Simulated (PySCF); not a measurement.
An unknown gives this computed stick spectrum. Method used: PySCF, TDDFT CAM-B3LYP/def2-SVPD, vertical, gas phase, core orbitals frozen in the response. Geometries: PBE0-D3(BJ)/def2-SVP, one conformer each. Relativistic effects are left out although some hold elements past zinc.

```csv
state,E (eV),λ (nm),f
S1,6.57,188.7,0.045
S2,6.58,188.6,0.044
S3,6.62,187.4,0.0040
S4,6.85,181.1,0.0059
S5,6.98,177.5,0.022
S6,6.99,177.4,0.033
S7,7.09,174.9,0.196
S8,7.11,174.4,0.209
S9,7.31,169.6,0.458
S10,7.32,169.5,0.457
S11,7.59,163.4,0.054
S12,7.65,162.0,0.054
S13,7.67,161.7,0.034
S14,7.70,160.9,0.059
S15,7.71,160.8,0.042
```

Orbital energies (eV): HOMO-3 -11.07, HOMO-2 -9.81, HOMO-1 -8.86, HOMO -8.86, LUMO 0.68, LUMO+1 0.93, LUMO+2 0.93.

Question: Which structure fits?
A. `C([C]([GeH3])(Cl)[GeH3])#C`
B. `O=CO[SiH2][GeH2][GeH3]`
C. `[GeH3][c]1ccco1`
D. `[CH3][Ge]([SiH3])([SiH3])[SiH3]`

Answer: D. Its S1, at 6.57 eV, is the highest among the candidates; the nearest of the others has S1 at 5.98 eV. Löwdin shares by element: HOMO (one of a set within 0.03 eV) silicon 40% or more, germanium 30%, hydrogen 5% or more (atoms not listed hold the other 25%); LUMO silicon 24% or more, germanium 17%, carbon 12% (atoms not listed hold the other 48%). At the same level the other candidates give, for their lowest levels:
- `[GeH3][c]1ccco1`: 5.98 eV (f 0.317); 6.37 eV (f 0.003); 6.87 eV (f 0.001); 6.92 eV (f 0.000); 7.21 eV (f 0.016); HOMO -7.99, LUMO 0.88 eV
- `O=CO[SiH2][GeH2][GeH3]`: 5.81 eV (f 0.002); 6.59 eV (f 0.066); 7.01 eV (f 0.053); 7.11 eV (f 0.047); 7.14 eV (f 0.326); T1 5.27 eV; HOMO -9.14, LUMO 0.46 eV
- `C#C[C](Cl)([GeH3])[GeH3]`: 5.09 eV (f 0.001); 6.07 eV (f 0.016); 6.34 eV (f 0.014); 6.54 eV (f 0.016); 6.66 eV (f 0.004); T1 4.68 eV; HOMO -8.63, LUMO 0.27 eV
Triplets come from the Tamm–Dancoff approximation.

Time and hardware: 4 timed runs behind this (TDDFT CAM-B3LYP/def2-SVPD; inputs of 12 to 17 atoms) took 63 s to 5.8 min of wall time each, on one thread of Arm Neoverse V1 or Intel Xeon 6975P-C (where recorded). Some hosts were shared, so the times are rough.
